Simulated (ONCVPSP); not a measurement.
## Pseudopotential generation for U (Z = 92): ONCV, PBE, scalar-relativistic.

U (Z = 92), optimised norm-conserving Vanderbilt (ONCV), made with ONCVPSP 4.0.1 (PBE, scalar-relativistic). Core [Xe] 4f14 5d10, reference 5f3 6s2 6p6 6d1 7s2. Waves: 6s+7s: rc 2.35 bohr, ncon 4, nbas 9, qcut 5.2 1/bohr, 2 projectors; 6p: rc 2.90 bohr, ncon 4, nbas 8, qcut 3.8 1/bohr, 2 projectors, debl 0.8 Ha; 6d: rc 4.00 bohr, ncon 4, nbas 8, qcut 3.3 1/bohr, 1 projector; 5f: rc 1.95 bohr, ncon 4, nbas 9, qcut 9.2 1/bohr, 2 projectors, debl 2.3 Ha. Local part: polynomial inside 1.35 bohr (lpopt 4, dvloc0 0 Ha). Core correction: Teter function, fcfact 2, rcfact 1.25.

In the p channel the program set the typed energies aside and used -0.854, 0.250 Ha.

All-electron outer shells of the reference configuration (PBE, scalar-relativistic, ld1.x):

```
shell  level (eV)  outermost node (bohr)  outermost maximum (bohr)
   5d      -98.98                   0.43                      0.80
   6s      -47.86                   0.78                      1.35
   6p      -23.24                   0.89                      1.61
   7s       -4.23                   1.75                      3.50
   5f       -3.34                   0.44                      1.05
   6d       -2.33                   1.07                      2.41
```

Estimate the cutoffs (Ha) at which the residual kinetic energy of the hardest occupied pseudo-wave falls to 1 and 0.1 mHa per electron.

32 Ha and 36 Ha.

Does the potential have ghost states?

No bound ghost flagged; GHOST(+) flagged for s at 16.1 eV, p at 56.9 eV.

Which valence shell sets the plane-wave cutoff?

5f: 32 Ha for 1 mHa per electron, against 10 Ha for 6s.

Its largest configuration-test error is -16 meV (5f3 6s2 6p6 6d1 7s0). 1 of 4 tests not solved or not reliable.

The ONCVPSP run behind this took 6 s (wall time) on one thread (processor not recorded).
